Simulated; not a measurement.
## Molecular dynamics of F2GeH2O

Input file:

```yaml
crystal:
  periodic: [false, false, false]
  atoms:
    - { symbol: Ge, position_ang: [-0.180648, 0.058429, 0.35306] }
    - { symbol: H, position_ang: [0.86596, -0.078807, 1.595961] }
    - { symbol: O, position_ang: [1.699107, -0.090072, 0.486012] }
    - { symbol: H, position_ang: [2.236158, -0.809528, 0.163276] }
    - { symbol: F, position_ang: [-0.528632, 1.297527, -0.771902] }
    - { symbol: F, position_ang: [-0.630045, -1.329648, -0.550406] }
basis:
  gaussian: { orbitals: def2-SVP }
hamiltonian:
  xc: hf
md:
  timestep: 0.5
  n_steps: 200
  ensemble: nve
  temperature: 300.0
  initial_velocities: maxwell_boltzmann
  seed: 5300
```

Command:

```bash
$ dft run input.yaml --threads 1 --pin off --max-ram 2048MiB --backend cpu --events-out ev --progress --plain --runs-dir out
```

It starts at the highest image of a converged band. Of that band: Neighbouring images differ by up to 3.3 eV, so the band resolves the path poorly. A vibrational analysis at the climbing image gives one clearly imaginary mode, 1951i cm⁻¹: a first-order saddle point.

Output, in part (one step line in 4, the closing report, with atoms numbered from 0):

```
md step     0: t =     0.00 fs  T =   300.0 K  F+E_penalty+E_count = -63940.15690713 eV  E_kin = 0.155112 eV  conserved = -63940.00179514 eV  (36 SCF iters)
md step     4: t =     2.00 fs  T =   341.0 K  F+E_penalty+E_count = -63940.17788856 eV  E_kin = 0.176317 eV  conserved = -63940.00157179 eV  (37 SCF iters)
md step     8: t =     4.00 fs  T =   591.4 K  F+E_penalty+E_count = -63940.30617361 eV  E_kin = 0.305758 eV  conserved = -63940.00041569 eV  (37 SCF iters)
md step    12: t =     6.00 fs  T =  1643.7 K  F+E_penalty+E_count = -63940.84978927 eV  E_kin = 0.849848 eV  conserved = -63939.99994163 eV  (34 SCF iters)
md step    16: t =     8.00 fs  T =  2880.1 K  F+E_penalty+E_count = -63941.50361187 eV  E_kin = 1.489123 eV  conserved = -63940.01448854 eV  (34 SCF iters)
md step    20: t =    10.00 fs  T =  3699.9 K  F+E_penalty+E_count = -63941.93289258 eV  E_kin = 1.912991 eV  conserved = -63940.01990187 eV  (56 SCF iters)
md step    24: t =    12.00 fs  T =  2749.3 K  F+E_penalty+E_count = -63941.42303323 eV  E_kin = 1.421483 eV  conserved = -63940.00155025 eV  (36 SCF iters)
md step    28: t =    14.00 fs  T =  2353.6 K  F+E_penalty+E_count = -63941.21531637 eV  E_kin = 1.216931 eV  conserved = -63939.99838583 eV  (36 SCF iters)
md step    32: t =    16.00 fs  T =  4417.8 K  F+E_penalty+E_count = -63942.29949065 eV  E_kin = 2.284175 eV  conserved = -63940.01531551 eV  (34 SCF iters)
md step    36: t =    18.00 fs  T =  3597.9 K  F+E_penalty+E_count = -63941.84199207 eV  E_kin = 1.860261 eV  conserved = -63939.98173117 eV  (34 SCF iters)
md step    40: t =    20.00 fs  T =  4850.4 K  F+E_penalty+E_count = -63942.52247343 eV  E_kin = 2.507858 eV  conserved = -63940.01461553 eV  (34 SCF iters)
md step    44: t =    22.00 fs  T =  3262.2 K  F+E_penalty+E_count = -63941.68440395 eV  E_kin = 1.686702 eV  conserved = -63939.99770160 eV  (39 SCF iters)
md step    48: t =    24.00 fs  T =  4357.4 K  F+E_penalty+E_count = -63942.25702895 eV  E_kin = 2.252950 eV  conserved = -63940.00407937 eV  (38 SCF iters)
md step    52: t =    26.00 fs  T =  4639.3 K  F+E_penalty+E_count = -63942.40924898 eV  E_kin = 2.398701 eV  conserved = -63940.01054766 eV  (57 SCF iters)
md step    56: t =    28.00 fs  T =  4983.5 K  F+E_penalty+E_count = -63942.60037077 eV  E_kin = 2.576672 eV  conserved = -63940.02369883 eV  (37 SCF iters)
md step    60: t =    30.00 fs  T =  3437.3 K  F+E_penalty+E_count = -63941.77678037 eV  E_kin = 1.777235 eV  conserved = -63939.99954512 eV  (39 SCF iters)
md step    64: t =    32.00 fs  T =  3377.0 K  F+E_penalty+E_count = -63941.74490845 eV  E_kin = 1.746020 eV  conserved = -63939.99888843 eV  (39 SCF iters)
md step    68: t =    34.00 fs  T =  5047.7 K  F+E_penalty+E_count = -63942.63508910 eV  E_kin = 2.609839 eV  conserved = -63940.02524998 eV  (37 SCF iters)
md step    72: t =    36.00 fs  T =  4362.6 K  F+E_penalty+E_count = -63942.26119731 eV  E_kin = 2.255630 eV  conserved = -63940.00556688 eV  (37 SCF iters)
md step    76: t =    38.00 fs  T =  4468.1 K  F+E_penalty+E_count = -63942.31558761 eV  E_kin = 2.310212 eV  conserved = -63940.00537592 eV  (37 SCF iters)
md step    80: t =    40.00 fs  T =  3252.5 K  F+E_penalty+E_count = -63941.67890706 eV  E_kin = 1.681682 eV  conserved = -63939.99722547 eV  (38 SCF iters)
md step    84: t =    42.00 fs  T =  4852.4 K  F+E_penalty+E_count = -63942.52568549 eV  E_kin = 2.508903 eV  conserved = -63940.01678212 eV  (36 SCF iters)
md step    88: t =    44.00 fs  T =  3725.5 K  F+E_penalty+E_count = -63941.90864874 eV  E_kin = 1.926251 eV  conserved = -63939.98239819 eV  (37 SCF iters)
md step    92: t =    46.00 fs  T =  4762.4 K  F+E_penalty+E_count = -63942.47482443 eV  E_kin = 2.462342 eV  conserved = -63940.01248282 eV  (37 SCF iters)
md step    96: t =    48.00 fs  T =  3071.3 K  F+E_penalty+E_count = -63941.58583232 eV  E_kin = 1.587962 eV  conserved = -63939.99787017 eV  (39 SCF iters)
md step   100: t =    50.00 fs  T =  4027.6 K  F+E_penalty+E_count = -63942.08773235 eV  E_kin = 2.082419 eV  conserved = -63940.00531325 eV  (38 SCF iters)
md step   104: t =    52.00 fs  T =  3667.1 K  F+E_penalty+E_count = -63941.90150171 eV  E_kin = 1.896029 eV  conserved = -63940.00547256 eV  (36 SCF iters)
md step   108: t =    54.00 fs  T =  4906.8 K  F+E_penalty+E_count = -63942.56565239 eV  E_kin = 2.537023 eV  conserved = -63940.02862929 eV  (37 SCF iters)
md step   112: t =    56.00 fs  T =  3387.7 K  F+E_penalty+E_count = -63941.75049735 eV  E_kin = 1.751552 eV  conserved = -63939.99894548 eV  (38 SCF iters)
md step   116: t =    58.00 fs  T =  3549.1 K  F+E_penalty+E_count = -63941.83539130 eV  E_kin = 1.835037 eV  conserved = -63940.00035480 eV  (38 SCF iters)
md step   120: t =    60.00 fs  T =  4226.7 K  F+E_penalty+E_count = -63942.21351406 eV  E_kin = 2.185364 eV  conserved = -63940.02815017 eV  (36 SCF iters)
md step   124: t =    62.00 fs  T =  4458.1 K  F+E_penalty+E_count = -63942.33426495 eV  E_kin = 2.305024 eV  conserved = -63940.02924067 eV  (36 SCF iters)
md step   128: t =    64.00 fs  T =  3861.4 K  F+E_penalty+E_count = -63941.99871776 eV  E_kin = 1.996496 eV  conserved = -63940.00222192 eV  (37 SCF iters)
md step   132: t =    66.00 fs  T =  3388.8 K  F+E_penalty+E_count = -63941.75065971 eV  E_kin = 1.752156 eV  conserved = -63939.99850404 eV  (38 SCF iters)
md step   136: t =    68.00 fs  T =  4831.3 K  F+E_penalty+E_count = -63942.52471022 eV  E_kin = 2.497967 eV  conserved = -63940.02674366 eV  (37 SCF iters)
md step   140: t =    70.00 fs  T =  3252.5 K  F+E_penalty+E_count = -63941.67607570 eV  E_kin = 1.681662 eV  conserved = -63939.99441414 eV  (38 SCF iters)
md step   144: t =    72.00 fs  T =  4331.3 K  F+E_penalty+E_count = -63942.24915458 eV  E_kin = 2.239472 eV  conserved = -63940.00968248 eV  (60 SCF iters)
md step   148: t =    74.00 fs  T =  3137.2 K  F+E_penalty+E_count = -63941.61945735 eV  E_kin = 1.622078 eV  conserved = -63939.99737948 eV  (39 SCF iters)
md step   152: t =    76.00 fs  T =  4668.5 K  F+E_penalty+E_count = -63942.42864332 eV  E_kin = 2.413796 eV  conserved = -63940.01484741 eV  (35 SCF iters)
md step   156: t =    78.00 fs  T =  3013.8 K  F+E_penalty+E_count = -63941.53598834 eV  E_kin = 1.558256 eV  conserved = -63939.97773207 eV  (34 SCF iters)
md step   160: t =    80.00 fs  T =  4541.8 K  F+E_penalty+E_count = -63942.36615461 eV  E_kin = 2.348316 eV  conserved = -63940.01783825 eV  (35 SCF iters)
md step   164: t =    82.00 fs  T =  3051.9 K  F+E_penalty+E_count = -63941.57525470 eV  E_kin = 1.577959 eV  conserved = -63939.99729613 eV  (36 SCF iters)
md step   168: t =    84.00 fs  T =  4344.1 K  F+E_penalty+E_count = -63942.25274749 eV  E_kin = 2.246056 eV  conserved = -63940.00669133 eV  (35 SCF iters)
md step   172: t =    86.00 fs  T =  4038.5 K  F+E_penalty+E_count = -63942.09170814 eV  E_kin = 2.088084 eV  conserved = -63940.00362374 eV  (34 SCF iters)
md step   176: t =    88.00 fs  T =  4672.1 K  F+E_penalty+E_count = -63942.43869291 eV  E_kin = 2.415653 eV  conserved = -63940.02303973 eV  (37 SCF iters)
md step   180: t =    90.00 fs  T =  3364.1 K  F+E_penalty+E_count = -63941.73829358 eV  E_kin = 1.739391 eV  conserved = -63939.99890297 eV  (38 SCF iters)
md step   184: t =    92.00 fs  T =  3827.1 K  F+E_penalty+E_count = -63941.97958323 eV  E_kin = 1.978749 eV  conserved = -63940.00083378 eV  (38 SCF iters)
md step   188: t =    94.00 fs  T =  4795.8 K  F+E_penalty+E_count = -63942.50703087 eV  E_kin = 2.479643 eV  conserved = -63940.02738757 eV  (36 SCF iters)
md step   192: t =    96.00 fs  T =  4437.3 K  F+E_penalty+E_count = -63942.31768926 eV  E_kin = 2.294273 eV  conserved = -63940.02341580 eV  (37 SCF iters)
md step   196: t =    98.00 fs  T =  3679.8 K  F+E_penalty+E_count = -63941.90378868 eV  E_kin = 1.902620 eV  conserved = -63940.00116824 eV  (37 SCF iters)
md step   200: t =   100.00 fs  T =  3221.0 K  F+E_penalty+E_count = -63941.66347346 eV  E_kin = 1.665408 eV  conserved = -63939.99806561 eV  (37 SCF iters)
Total energy: -63941.66347346 eV, -2349.8127914334 hartree
Atom 0 at    -1.034700     0.141566     0.290042 Å, force    -1.176991     0.360998     1.104640 eV/Å
Atom 1 at     4.211417     0.293900    -0.250299 Å, force     1.415684    -5.719276     2.763435 eV/Å
Atom 2 at     4.364567    -0.595675     0.408164 Å, force    -0.629997     3.259129    -2.076295 eV/Å
Atom 3 at     4.792405    -1.431218     0.114055 Å, force    -0.804287     2.469273    -0.679314 eV/Å
Atom 4 at    -0.224887     1.319689    -0.634180 Å, force     0.540680     0.511377    -0.578390 eV/Å
Atom 5 at    -0.226563    -1.230650    -0.281088 Å, force     0.654912    -0.881500    -0.534076 eV/Å
Dipole moment:    -0.230178     0.039002    -0.044483 e Å
```

The run went to its last step. The conserved energy stayed within 4.9 meV per atom of its start (net change 0.62 meV per atom), so there is no drift, though single steps change it by up to 30 meV in the whole system, a sign of fast motions only just resolved. The kinetic energy rose, since the run started high on the potential surface and went downhill. It ends in pieces (F2Ge + H2O), so much of that is their flight and rotation, not heat. A run of 0.1 ps of so small a system gives no equilibrium averages. The orbitals stay closed-shell, which can raise the energy where a bond breaks towards radicals; this wasn't checked here.

Between its relaxed ends the band would form H2–O3 and break Ge1–H2. These pairs go: H2–O3 1.39 → 1.12 Å, Ge1–H2 1.63 → 5.28 Å. In the last frame they stand as after the step (other bonds may differ from the relaxed reactants and products). Also parted: Ge1–O3 1.89 → 5.45 Å. It ends as F2Ge + H2O. Pairs count as bonded within 1.25 times the sum of covalent radii (0.12 Å more for H–H).

Last frame:

```xyz
6
Properties=species:S:1:pos:R:3
Ge -1.035 0.142 0.290
H 4.211 0.294 -0.250
O 4.365 -0.596 0.408
H 4.792 -1.431 0.114
F -0.225 1.320 -0.634
F -0.227 -1.231 -0.281
```

Run time: 4.7 min on 1 thread of Arm Neoverse V1, on a shared host, peak memory 0.18 GiB.
